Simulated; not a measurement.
Isolated molecules relaxed with PBE0-D4/def2-TZVP; ΔE leaves out vibrations. CCSD(T)/CBS is the MP2 limit (def2-TZVPP, def2-QZVPP) plus CCSD(T) − MP2 in def2-TZVPP, frozen cores. This one scheme is used for every species. Functionals use def2-TZVPP. Each species was taken in one conformer, which may not be the lowest.

`[OH][Al]([F])[CH2][SiH3]` + `BO` → `B[O][Al]([OH])[F]` + `C[SiH3]`  (ligand exchange at the Al–C bond)

Problem. Is it downhill or uphill in electronic energy at CCSD(T)/CBS, and by how much? (Best estimate.)

Solution. The program gave: Downhill: ΔE = -109.7 kJ/mol.

Problem. What do these levels give: PBE-D4, ωB97X-V, ωB97M-V, r2SCAN, HF/def2-TZVPP, SCS-MP2/def2-TZVPP? (Best estimate.)

Solution. Computed: PBE-D4 -95.3, ωB97X-V -108.6, ωB97M-V -106.3, r2SCAN -110.7, HF/def2-TZVPP -135.4, SCS-MP2/def2-TZVPP -116.0 kJ/mol.

Largest T1 diagnostic among the species: 0.014.

From PBE to PBE0 (25 % exact exchange), in def2-TZVPP and without D4, ΔE moves by −5.9 kJ/mol. In def2-TZVPP, CCSD(T) changes the Hartree–Fock value by +25.4 kJ/mol (the triples alone add +4.4 kJ/mol) and MP2 changes it by +24.0 kJ/mol.

Wall-clock times of runs on species here (5 to 11 atoms): PBE-D4/def2-TZVPP single point (4 runs), 0.75 to 3 s each; CCSD(T)/def2-TZVPP single point (4 runs), 2.5 s to 2.5 min each. They ran on 2 to 4 threads of Arm Neoverse V1 or Arm Neoverse V2 (where recorded). Some hosts were shared with other jobs. The program was a development build.
